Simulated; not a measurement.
Consider the formal exchange of groups at the Se–C bond: `C=C(F)[SeH]` + `C[CH]1[CH2][GeH2]1` → `[SeH][CH]1[CH2][GeH2]1` + `C=C(C)F`.

Program: an electronic-structure code. Geometries: PBE0-D4/def2-TZVP. ΔE: electronic, gas phase. CCSD(T)/CBS adds triple-zeta CCSD(T) − MP2 to the extrapolated MP2 energy (def2 sets, frozen cores). DFT in def2-TZVPP. B3LYP here is the variant with VWN-RPA as its local correlation; programs differ in this. For Ge, Se outer-core shells are correlated without core-valence functions, which leaves a few kJ/mol of doubt a bond. Scalar relativity is left out up to krypton. One conformer a species, not always the lowest.

| level | ΔE (kJ/mol) | difference from CCSD(T)/CBS |
| --- | --- | --- |
| PBE-D4 | -20.8 | 6.3 |
| PBE0-D4 | -25.3 | 1.8 |
| B3LYP-D4 | -25.0 | 2.1 |
| ωB97X-V | -26.9 | 0.2 |
| PBE | -20.6 | 6.5 |
| B3LYP | -24.6 | 2.5 |
| HF/def2-TZVPP | -35.4 | -8.3 |
| MP2/def2-TZVPP | -27.8 | -0.7 |
| HF/def2-QZVPP | -35.5 | -8.4 |
| HF/CBS(def2) | -35.6 | -8.5 |
| CCSD(T)/CBS | -27.1 | 0 |

Largest T1 diagnostic among the species: 0.011.

From PBE to PBE0 (25 % exact exchange), in def2-TZVPP and without D4, ΔE moves by −4.5 kJ/mol. In def2-TZVPP, CCSD(T) changes the Hartree–Fock value by +8.9 kJ/mol (the triples alone add +1.5 kJ/mol) and MP2 changes it by +7.7 kJ/mol.

CCSD(T)/CBS has its own doubt, a few kJ/mol and more with outer-core shells, so smaller differences from it don't rank the levels.

Wall times of runs on species here (7 to 12 atoms): PBE-D4/def2-TZVPP single point (4 runs), 1.3 to 3 s each; B3LYP-D4/def2-TZVPP single point (4 runs), 1.9 to 6.5 s each; MP2/def2-QZVPP single point (4 runs), 9.5 to 33 s each; CCSD(T)/def2-TZVPP single point (4 runs), 34 s to 4.5 min each. They ran on 4 threads of Arm Neoverse V1 (where recorded). Some hosts were shared, so the times are rough. The program was a development build.
